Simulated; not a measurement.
Exchange energies: the exact (Fock) value of the Kohn-Sham orbitals and density-functional approximations, as 100 (|E| - |E exact|)/|E exact|, negative where the magnitude is too small. Species: Fr51+ [Kr]; Mo [Kr] 4d5 5s1; O4+ [He] 2s2; Md48+ [Kr] 4d10 4f7; Cu [Ar] 3d10 4s1. Method: non-relativistic Kohn-Sham, PBE, spin-polarised, spherical densities, point nucleus; computed with a radial shooting solver on a logarithmic mesh with Libxc functionals. Every spin shell is full or empty, so the densities are truly spherical. Functionals are evaluated on that one density, not self-consistently.

functional,Fr51+,Mo,O4+,Md48+,Cu
exact (hartree),-288.669,-119.804,-5.94578,-419.567,-65.5486
LDA,-4.74,-5.17,-12.69,-4.12,-5.62
B88,+0.07,+0.08,-0.13,-0.07,+0.55
PBE,-0.40,-0.39,-0.93,-0.50,+0.06
PBEsol,-2.19,-2.37,-5.21,-1.99,-2.27
revPBE,-0.24,-0.23,+0.27,-0.37,+0.29
RPBE,-0.19,-0.17,+0.60,-0.33,+0.37
OPTX,+1.43,+1.07,0.00,+1.84,+1.11
WC,-0.82,-0.88,-2.97,-0.82,-0.60
AM05,-4.37,-4.79,-10.02,-3.82,-5.07
B86b,+0.01,+0.06,-0.07,-0.15,+0.58
EV93,-0.23,-0.14,+4.54,-0.46,+0.71
r2SCAN,-0.17,-0.03,-0.44,-0.30,+0.34
MS2,-0.62,-0.48,+0.56,-0.80,+0.08
Tao-Mo,-0.83,-0.71,+0.68,-0.95,-0.11
TASK,-2.14,-2.31,-2.97,-1.75,-2.40

Timing: 5 timed runs behind this took 0.09 to 0.21 s of wall time each (median 0.2 s), on one thread of Intel Xeon Platinum 8375C. The hosts were shared with other jobs.
